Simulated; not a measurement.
Co2(CO)6(mu-MeCCtBu) (C13H12Co2O6). The state is a singlet with charge 0. Geometry r2SCAN-D4/def2-SVP; atoms count from 1.

```tsv
atom	x (Å)	y (Å)	z (Å)
Co1	-0.135	-0.429	-1.817
C2	1.542	-0.368	-2.431
O3	2.620	-0.309	-2.824
C4	-1.238	-0.027	-3.177
O5	-1.983	0.204	-4.019
C6	-0.373	-2.165	-1.728
O7	-0.522	-3.306	-1.699
Co8	0.111	1.720	-0.694
C9	1.885	1.973	-0.569
O10	3.012	2.162	-0.444
C11	-0.492	2.777	0.572
O12	-0.912	3.460	1.396
C13	-0.420	2.630	-2.136
O14	-0.751	3.208	-3.072
C15	-1.222	0.312	-0.369
C16	-2.672	0.318	-0.064
C17	-0.018	-0.067	0.114
C18	0.610	-0.752	1.300
C19	0.679	0.255	2.463
C20	2.020	-1.254	0.970
C21	-0.285	-1.933	1.716
H22	-3.043	-0.716	0.036
H23	-2.867	0.838	0.889
H24	-3.259	0.815	-0.851
H25	1.063	-0.244	3.367
H26	1.350	1.094	2.222
H27	-0.316	0.667	2.696
H28	1.990	-2.012	0.171
H29	2.483	-1.711	1.859
H30	2.668	-0.431	0.633
H31	-1.297	-1.590	1.984
H32	0.146	-2.440	2.595
H33	-0.374	-2.677	0.911
```

Single mean-field runs in def2-TZVP are fitted with def2-universal-jkfit. The restricted singlet is unstable towards broken spin symmetry in Hartree–Fock (as tested in another run); at PBE0-D4/def2-TZVP this wasn't settled.

Question: Estimate the Mulliken populations of the heavy atoms from the PBE0/def2-TZVP orbitals of the program.

Answer: 
| atom | charge (e) | d electrons |
| --- | --- | --- |
| Co1 | 0.15 | 7.73 |
| C2 | -0.04 | – |
| O3 | -0.07 | – |
| C4 | -0.01 | – |
| O5 | -0.06 | – |
| C6 | -0.03 | – |
| O7 | -0.08 | – |
| Co8 | 0.14 | 7.73 |
| C9 | -0.05 | – |
| O10 | -0.06 | – |
| C11 | -0.01 | – |
| O12 | -0.08 | – |
| C13 | -0.04 | – |
| O14 | -0.07 | – |
| C15 | 0.32 | – |
| C16 | -0.45 | – |
| C17 | -0.03 | – |
| C18 | 0.03 | – |
| C19 | -0.40 | – |
| C20 | -0.39 | – |
| C21 | -0.39 | – |
Mulliken values depend strongly on the basis.

Question: And the Mayer bond orders between heavy atoms (over 0.3)?

Answer: Co1–C2 0.86 (1.79 Å); Co1–C4 0.84 (1.80 Å); Co1–C6 0.90 (1.75 Å); Co1–Co8 0.47 (2.44 Å); Co1–C15 0.59 (1.96 Å); Co1–C17 0.60 (1.97 Å); Co8–C9 0.84 (1.80 Å); Co8–C11 0.89 (1.76 Å); Co8–C13 0.86 (1.79 Å); Co8–C15 0.57 (1.97 Å); Co8–C17 0.63 (1.97 Å); C2–O3 2.29 (1.15 Å); C4–O5 2.30 (1.15 Å); C6–O7 2.27 (1.15 Å); C9–O10 2.29 (1.15 Å); C11–O12 2.29 (1.15 Å); C13–O14 2.29 (1.15 Å); C15–C16 0.93 (1.48 Å); C15–C17 1.07 (1.35 Å); C17–C18 1.02 (1.51 Å); C18–C19 0.96 (1.54 Å); C18–C20 0.98 (1.53 Å); C18–C21 0.96 (1.54 Å).
